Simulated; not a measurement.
Q: The mean radii <r> (bohr) of the occupied orbitals of an atom or ion are listed with their occupations. Calculated with a radial shooting solver on a logarithmic mesh with Libxc functionals: Dirac Kohn-Sham, relativistic LDA (MacDonald-Vosko exchange, VWN5 correlation), spin-unpolarised, spherical densities, finite nucleus; Fermi nuclear charge, rms radius of each element as measured or else 0.836 A^(1/3) + 0.57 fm.

orbital  occ.      <r>
1s1/2       2  0.01150
2s1/2       2  0.04731
2p1/2       2  0.03757
2p3/2       4  0.04935
3s1/2       2   0.1239
3p1/2       2   0.1154
3p3/2       4   0.1365
3d3/2       4   0.1168
3d5/2       6   0.1227
4s1/2       2   0.2667
4p1/2       2   0.2630
4p3/2       4   0.3027
4d3/2       4   0.2952
4d5/2       6   0.3064
4f5/2       6   0.2875
4f7/2       8   0.2928
5s1/2       2   0.5373
5p1/2       2   0.5511
5p3/2       4   0.6341
5d3/2       4   0.6873
5d5/2       6   0.7153
6s1/2       2    1.180
6p1/2       2    1.306
6p3/2       4    1.588
5f5/2       6   0.9746
5f7/2       8    1.010
7s1/2       2    3.169

Name the element and its charge. Open shells, if any, fill j = l - 1/2 first.

A: Z = 103, lawrencium, charge +1: Lr+ in [Rn] 5f14 7s2. The 1s radius gives Z: for a bare nucleus <r> = (2 gamma + 1)/(2Z) with gamma = sqrt(1 - (Z/c)^2), 0.01126 bohr for Z = 103, and screening makes it slightly larger (0.01150 here). The occupations add up to 102, and the charge is Z minus that.

The run behind this took 0.19 s on one thread (processor not recorded).
